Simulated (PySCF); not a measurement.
How PBE and PBE0 compare on the dipole moment of molecules with a metal or metalloid centre.

Values in D, from PySCF. Where two bases are given, the first is that of PBE. PBE0 is a level with its own limits.

```
system                                      basis   PBE  PBE0  PBE − PBE0
--------------------------------------  ---------  ----  ----  ----------
Si(F)2(Me)(Ph) singlet                   def2-SVP  2.64  2.87       -0.23
Ga(H)2(nBu) singlet                     def2-TZVP  1.01  0.97        0.04
B(F)(nPr)2 singlet                       def2-SVP  0.89  1.01       -0.12
Ga(H)2(OSiMe3) singlet                   def2-SVP  0.36  0.18        0.18
B(H)2(Vi) singlet                       def2-TZVP  1.44  1.36        0.08
Ge(OH)3(nPr) singlet                     def2-SVP  0.86  0.99       -0.13
Zn(Cl)(Me) singlet                      def2-TZVP  2.47  2.50       -0.04
C[Si](C)([O][GeH3])O[SiH2]N singlet      def2-SVP  1.55  1.64       -0.09
Ge(F)(Br)2(Et) singlet                  def2-TZVP  2.95  3.03       -0.08
Sn(H)2(Me)(Vi) singlet                  def2-TZVP  0.71  0.69        0.02
Bi(Me)2(Et) singlet                     def2-TZVP  0.22  0.21        0.00
Ge(Cl)(Me)2(Et) singlet                  def2-SVP  2.23  2.36       -0.12
Be(I)(GeH3) singlet                     def2-TZVP  0.37  0.24        0.13
In(Br)(Me)(Vi) singlet                  def2-TZVP  3.61  3.73       -0.12
Sn(F)(Cl)(Br)2 singlet                  def2-TZVP  1.43  1.53       -0.10
Ga(I)(Me)2 singlet                      def2-TZVP  2.67  2.77       -0.10
Ga(F)(Vi)2 singlet                      def2-TZVP  2.93  3.08       -0.15
In(OH)2(OtBu) singlet                    def2-SVP  1.75  1.86       -0.11
Si(F)(Et)2(Vi) singlet                   def2-SVP  1.70  1.86       -0.16
CB(C)[SiH2][SiH](F)F singlet            def2-TZVP  2.09  2.25       -0.16
Si(H)(Et)2(NH2) singlet                  def2-SVP  1.34  1.34        0.00
Si(H)(Me)2(Ph) singlet                   def2-SVP  0.49  0.46        0.03
Si(H)2(OMe)(OSiMe3) singlet              def2-SVP  1.38  1.38       -0.01
F[SiH](F)c1ccc([SiH](Cl)Cl)cc1 singlet   def2-SVP  0.89  0.95       -0.07
```

Question: What do these rows say about the size and sign of the difference from PBE0?

Answer: The mean difference from PBE0 is -0.05 D (median -0.08) and the mean absolute one 0.09 D (median 0.10); PBE lies above in 8 and below in 16 of 24 cases. It is closest for Si(H)(Et)2(NH2) singlet (0.00), Bi(Me)2(Et) singlet (0.00), Si(H)2(OMe)(OSiMe3) singlet (-0.01) and furthest off for Si(F)2(Me)(Ph) singlet (-0.23), Ga(H)2(OSiMe3) singlet (0.18), Si(F)(Et)2(Vi) singlet (-0.16).
